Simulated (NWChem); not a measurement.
```json
[
 {"": "A", "SMILES": "C1O[SiH2][SiH2]1", "formula": "CH6OSi2", "geometry optimised at": "B3LYP/6-31G* (spherical d)"},
 {"": "B", "SMILES": "[OH][Ta]([OH])([OH])=[S]", "formula": "TaH3SO3", "geometry optimised at": "PBE0/def2-SVP"},
 {"": "C", "SMILES": "[OH][Nb]([F])([F])([F])[F]", "formula": "NbHOF4", "geometry optimised at": "PBE-D3(BJ)/def2-SVP"},
 {"": "D", "SMILES": "[OH][Ga]([OH])[SH]", "formula": "GaH3SO2", "geometry optimised at": "PBE0/def2-SVP"}
]
```

Task: Rank by dipole moment, lowest first, as NWChem gives it at PBE/def2-SVPD; def2 core potentials past Kr. Flexible species stand in one conformer each, which need not be the lowest.

Result: B (0.99 D), A (1.28 D), D (2.19 D), C (3.39 D)
